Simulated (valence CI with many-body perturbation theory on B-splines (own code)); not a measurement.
# Valence orbitals of Th LXIX

Computed by relativistic CI+MBPT: four valence electrons over a frozen Dirac-Fock core [Ar], a basis of 9 s, 9 p, 10 d, 8 f, 5 g, 3 h, 1 i functions for each j, with the one-electron correlation potential Σ1 (screened to all orders), the two-electron term Σ2, the three-electron term Σ3, Breit, model QED; selected single and double excitations, second order for the rest (own B-spline code, finite nucleus).

The last digits are not significant, and no measured levels were compared; by estimate large intervals hold to a few tenths of a per cent, small ones and those within an open d or f shell to about a per cent. The list stops below the first excitations out of the core. Only levels of the ground parity were solved; by the run's estimate the other parity begins above the list, which can be wrong where configurations are misplaced.

These are the spectroscopic orbitals of the CI (the correlating ones are not listed), shaped by the core and the other valence electrons. h is the expectation value of the core's Dirac-Fock operator, without the valence repulsion; Σ1 is computed up to l = 3 at one energy for each symmetry, that of its lowest orbital but kept below the first core excitation, so for empty shells it is not the orbital's own correlation shift; Breit and QED include the response of the core.

```
Orbital  h (hartree)  Σ1 (cm⁻¹)  Breit (cm⁻¹)  QED (cm⁻¹)  ⟨r⟩ (bohr)
  4s1/2      -197.12      -9238         36042       28644      0.2808
  5s1/2      -121.15      -3541         17211       14072      0.4569
  6s1/2      -81.945      -1777          9363        7861      0.6772
  4p1/2      -192.75     -11764         57489        3410      0.2740
  5p1/2      -118.99      -4267         28029        1711      0.4522
  6p1/2      -80.721      -2110         15295         966      0.6746
  4p3/2      -179.89     -10242         29671        5003      0.2953
  5p3/2      -112.68      -3975         14832        2541      0.4786
  6p3/2      -77.173      -2013          9427        1448      0.7065
  3d3/2      -320.72     -23032         68191       -3885      0.1294
  4d3/2      -174.24     -11943         26434       -1037      0.2755
  5d3/2      -109.94      -4635         12956        -448      0.4634
  3d5/2      -313.51     -19437         37045        -162      0.1340
  4d5/2      -171.43     -10889         14346         314      0.2811
  5d5/2      -108.53      -4138          6995         217      0.4703
  4f5/2       -166.5     -30143          4969       -1027      0.2469
  5f5/2      -106.24     -11531          2172        -482      0.4392
  4f7/2      -165.41     -21489          1016        -375      0.2495
  5f7/2      -105.66      -8297           604        -150      0.4423
  5g7/2      -104.32                      483        -165      0.3927
  5g9/2      -104.03                     -5.7         4.6      0.3944
```

Among the shells of the start configuration 3d4, Σ1 is largest in size for 3d3/2, where it is 0.033 % of h.

Lowest root of each symmetry, sizes in configuration state functions:

```
J  Parity  Roots  Reference  Variational  Second order  Change by selected CI (cm⁻¹)  Change by second order (cm⁻¹)
0    even      2         19         5567          5828                        -15517                             -1
1    even      2         43        14966          7237                        -12955                             -3
2    even      2         61        20467         12462                        -15283                             -6
3    even      2         57        22879         14776                        -15438                             -6
4    even      2         48        23352         14267                        -14303                             -6
```

Run time: the calculation behind this took 59 s of wall time on one thread of Arm Neoverse V1. The host was shared, so the time is rough.
